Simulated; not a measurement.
Results of a calculation; reference values are marked as such.
Ionisation ladder of magnesium, from Mg I to Mg XII. Each ion is in the ground configuration listed by NIST, and IE = E(next ion) - E(this ion), with E = 0 for the bare nucleus. Code: a radial shooting solver on a logarithmic mesh with Libxc functionals. Model: non-relativistic Kohn-Sham, PBE, spin-polarised, spherical densities, point nucleus; open shells are filled with parallel spins first.

| species | configuration | E (hartree) | IE, Delta-SCF (eV) | <r> HOMO (bohr) | IE, NIST (eV) | kind | error (eV) |
|---|---|---|---|---|---|---|---|
| Mg I | [Ne] 3s2 | -199.95512 | 7.612 | 3.16 | 7.646 | exp. | -0.034 |
| Mg II | [Ne] 3s1 | -199.67537 | 15.337 | 2.77 | 15.035 | exp. | +0.302 |
| Mg III | [Ne] | -199.11174 | 80.495 | 0.684 | 80.144 | exp. | +0.352 |
| Mg IV | [He] 2s2 2p5 | -196.15359 | 109.69 | 0.646 | 109.27 | semi-emp. | +0.4 |
| Mg V | [He] 2s2 2p4 | -192.12243 | 140.87 | 0.614 | 141.33 | semi-emp. | -0.5 |
| Mg VI | [He] 2s2 2p3 | -186.94538 | 187.36 | 0.570 | 186.8 | semi-emp. | +0.6 |
| Mg VII | [He] 2s2 2p2 | -180.05988 | 225.91 | 0.545 | 225.0 | semi-emp. | +0.9 |
| Mg VIII | [He] 2s2 2p1 | -171.75798 | 265.94 | 0.523 | 265.92 | semi-emp. | 0.0 |
| Mg IX | [He] 2s2 | -161.98504 | 325.33 | 0.573 | 327.99 | semi-emp. | -2.7 |
| Mg X | [He] 2s1 | -150.02944 | 367.72 | 0.558 | 367.49 | theory | +0.2 |
| Mg XI | [He] | -136.51612 | 1757.5 | 0.129 | 1761.8 | theory | -4.3 |
| Mg XII | 1s1 | -71.92821 | 1957.3 | 0.125 | 1962.7 | theory | -5.4 |

Reference values: NIST Atomic Spectra Database (exp. = measured, semi-emp. = semi-empirical, theory = theoretical value adopted there). The ionisation energy per charge of the ion left behind rises most, in proportion, at Mg XI ([He]), from 36.772 to 159.78 eV. Against the entries that are not theoretical the mean signed error is +0.2 % and the largest +2.0 %. Open shells are spherical and high-spin; term and fine-structure splittings are not resolved.

Cost: 12 timed runs behind this took 0.02 to 2.8 s of wall time each (median 0.06 s), on one thread (processor not recorded).
